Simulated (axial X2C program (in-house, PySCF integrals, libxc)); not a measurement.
## Testing model relations on FrC

A bond curve at the CCSD(T) level, with spin–orbit coupling, was computed with an in-house relativistic program for diatomic molecules (basis Fr dyall-cv3z [16s18p12d6f1g], C dyall-v3z [7s6p2d1f] (cores contracted in-house)) for the state Ω = 3/2 (⟨Sz⟩ = 1.50, ⟨Lz⟩ = 0.00 at HF). Its fit gives Re = 2.8064 Å, ωe = 301.7 cm⁻¹, ωexe = 1.46 cm⁻¹ and αe = 1.281e-03 cm⁻¹; the masses are 223.0197 and 12.0000 u. Two-component means X2C with spin–orbit coupling and atomic mean-field Coulomb and Gaunt terms.

Correlated methods: 13 electrons correlated (number of frozen shells: Fr 5 s, 4 p, 3 d, 1 f; C 1 s), 267 virtual spin orbitals or spinors in MP2, 90 natural virtuals in coupled cluster.

Task: Find the reduced mass, Be and the force constant.

Result: From the CCSD(T) values: μ = 11.3873 u. Be = 16.8576/(μ Re²) = 0.188 cm⁻¹. k = 5.8918×10⁻⁷ μ ωe² = 0.611 mdyn/Å.

Task: A Morse curve ties αe to the other constants (Pekeris). How well does that hold?

Result: αe(Morse) = 6Be²/ωe × (√(ωexe/Be) − 1) = 1.256e-03 cm⁻¹; the CCSD(T) curve gives 1.281e-03 cm⁻¹, a ratio of 0.98.

Task: Where do the fundamental and the first overtone lie?

Result: ν(1←0) = ωe − 2ωexe = 298.8 cm⁻¹; ν(2←0) = 2ωe − 6ωexe = 594.6 cm⁻¹.

Task: Estimate the centrifugal constant by the Kratzer relation.

Result: D = 4Be³/ωe² = 2.92e-07 cm⁻¹.

Task: Estimate De from a Morse curve and compare with the computed well depth of 1.956 eV to Fr + C.

Result: De(Morse) = ωe²/(4ωexe) = 1.932 eV against 1.956 eV computed, a ratio of 0.99. For De the Morse form works well here.

The state is one determinant whose occupation by symmetry is held fixed; it was picked as the lowest of a PBE0 search that is not exhaustive. De is counted from the lowest determinant-based energies of the atoms at the same level, without counterpoise correction. Coupled cluster ran in a truncated set of natural virtual spinors; the MP2 energy of the rest was added. (T) has no such correction and the atoms are truncated less, which lowers De at CCSD(T) by a hundredth of an eV or more. In 2c an atomic determinant is not the ground J level, so De misses part of the atomic spin–orbit lowering. This holds for CCSD(T). With several unpaired electrons one determinant need not be a pure state. This is the top spin component of a Σ state; components of lower Ω are not single determinants and can lie lower.

The calculation behind this (2 atoms in its input) took 44 s of wall time on one thread of Arm Neoverse V1. The host was shared, so the time is rough.
